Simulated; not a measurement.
Tm V, configuration [Xe] 4f11.

Calculated with a radial shooting solver on a logarithmic mesh with Libxc functionals: scalar-relativistic Kohn-Sham, exchange-only PBE, spin-polarised, spherical densities, finite nucleus; open shells are filled with parallel spins first (spin-orbit coupling, left out, can overturn this in heavy ions); Fermi nuclear charge, rms radius 5.2256 fm.

Energy parts (hartree):
| part | energy |
|---|---|
| total | -13558.8496 |
| kinetic | 14738.8298 |
| electron-nucleus | -33201.0393 |
| Hartree | 5182.6870 |
| exchange | -279.3271 |

Orbitals (lengths in bohr, moments of r in powers of bohr; r(max) is where P^2 peaks; r(90%) holds 90 % of the orbital's charge):
| orbital | occ. | eigenvalue (hartree) | r(90%) | r(max) |
|---|---|---|---|---|
| 1s up | 1 | -2180.343 | 0.0363 | 0.01261 |
| 1s down | 1 | -2180.343 | 0.0363 | 0.01261 |
| 2s up | 1 | -369.5416 | 0.131 | 0.07190 |
| 2s down | 1 | -369.5402 | 0.131 | 0.07190 |
| 2p up | 3 | -326.5590 | 0.123 | 0.05855 |
| 2p down | 3 | -326.5579 | 0.123 | 0.05854 |
| 3s up | 1 | -84.66895 | 0.324 | 0.2033 |
| 3s down | 1 | -84.61355 | 0.324 | 0.2033 |
| 3p up | 3 | -71.65046 | 0.330 | 0.2002 |
| 3p down | 3 | -71.59505 | 0.329 | 0.2002 |
| 3d up | 5 | -55.55641 | 0.311 | 0.1633 |
| 3d down | 5 | -55.51421 | 0.311 | 0.1633 |
| 4s up | 1 | -18.33600 | 0.713 | 0.4640 |
| 4s down | 1 | -18.22039 | 0.714 | 0.4640 |
| 4p up | 3 | -14.04554 | 0.766 | 0.4851 |
| 4p down | 3 | -13.93207 | 0.766 | 0.4851 |
| 4d up | 5 | -8.34373 | 0.852 | 0.4999 |
| 4d down | 5 | -8.23246 | 0.853 | 0.5000 |
| 5s up | 1 | -3.69799 | 1.69 | 1.068 |
| 5s down | 1 | -3.64612 | 1.70 | 1.073 |
| 5p up | 3 | -2.63379 | 1.98 | 1.205 |
| 5p down | 3 | -2.59620 | 1.99 | 1.212 |
| 4f up | 7 | -2.07520 | 1.19 | 0.4878 |
| 4f down | 4 | -1.97303 | 1.21 | 0.4890 |
| 5d up | 0 | -1.38090 | 2.80 | 1.576 |
| 5d down | 0 | -1.36406 | 2.83 | 1.594 |
| 6s up | 0 | -1.24124 | 3.79 | 2.530 |
| 6s down | 0 | -1.23345 | 3.81 | 2.546 |

The highest occupied level is 4f down at -53.689 eV. Summed over all electrons, <r^2> = 30.06 bohr^2, which gives a Langevin (diamagnetic) susceptibility term of -23.8 x 10^-6 cm^3/mol. The electron density at the nucleus is 1.002e+06 e/bohr^3 (large components only). The density falls to 0.001 e/bohr^3 at r = 2.97 bohr. Spin moment in Bohr magnetons: 3.

The run behind this took 0.37 s of wall time on one thread (processor not recorded).
